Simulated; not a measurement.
Reaction (formal exchange of groups at the Al–O bond): `NC(=S)[O][AlH2]` + `O[SiH2]S` → `O[SiH]([AlH2])S` + `NC(O)=S`

Gas-phase electronic energies from the program, PBE0-D4/def2-TZVP geometries. CCSD(T)/CBS adds triple-zeta CCSD(T) − MP2 to the extrapolated MP2 energy (def2 sets, frozen cores). Each species was taken in one conformer, which may not be the lowest. Close contacts that the SMILES don't draw, and that count in the energies: S···Al 2.49 Å in `O[SiH]([AlH2])S`.

`NC(=S)[O][AlH2]`:

```xyz
9

N    -1.108   -0.880   -0.305
C     0.161   -0.853   -0.757
S     0.745   -1.930   -1.851
O     0.907    0.118   -0.246
Al    0.845    1.426    0.848
H    -1.449   -0.213    0.367
H    -1.721   -1.593   -0.656
H     2.162    2.257    1.029
H    -0.542    1.667    1.571
```

`O[SiH2]S`:

Cartesian coordinates in Å:
```
O -0.674 -0.319 1.305
Si 0.499 -0.109 0.175
S -0.198 0.832 -1.608
H -1.200 0.447 1.538
H 1.577 0.803 0.633
H 1.007 -1.472 -0.090
H -1.011 -0.181 -1.953
```

`O[SiH]([AlH2])S`:

Z-matrix (Å, degrees):
```
Si
Al 1 2.399
S 1 2.325 2 63.7
O 1 1.648 2 129.3 3 95.1
H 1 1.485 2 125.5 3 -82.3
H 2 1.583 1 117.6 3 96.5
H 2 1.588 1 115.8 3 -92.7
H 3 1.345 1 93.3 2 86.5
H 4 0.959 1 116.0 2 19.1
```

`NC(O)=S`:

Cartesian coordinates in Å:
```
N -0.322 0.368 -0.922
C 0.242 0.014 0.235
O -0.501 -0.894 0.876
S 1.665 0.597 0.827
H 0.138 1.046 -1.498
H -1.196 -0.037 -1.211
H -0.027 -1.094 1.694
```

| level | ΔE (eV) |
| --- | --- |
| CCSD(T)/def2-TZVPP | 1.12 |
| MP2/CBS(def2) | 1.20 |

Q: What does CCSD(T)/CBS give? (Estimate.)

A: Computed: +1.13 eV. The listed levels differ from it by -0.01, 0.07 eV.

Largest T1 diagnostic among the species: 0.017.

In def2-TZVPP, CCSD(T) changes the Hartree–Fock value by −0.39 eV (the triples alone add −0.07 eV) and MP2 changes it by −0.32 eV. From PBE to PBE0 (25 % exact exchange), in def2-TZVPP and without D4, ΔE moves by +0.10 eV.

CCSD(T)/CBS has its own doubt, a few kJ/mol and more with outer-core shells, so smaller differences from it don't rank the levels.

Wall-clock times of runs on species here (7 to 9 atoms): PBE0-D4/def2-TZVPP single point (4 runs), 2 to 4.7 s each on 2 to 4 threads; PBE0-D4/def2-TZVP relaxation (4 runs), 23 to 51 s each on 2 to 4 threads; CCSD(T)/def2-TZVPP single point (4 runs), 47 to 77 s each on 2 to 4 threads; PBE0-D4/def2-TZVP vibrational analysis (3 runs), 78 s to 2.3 min each on 2 threads. They ran on various AMD EPYC and Arm Neoverse processors. The hosts were shared, and the program was a development build.
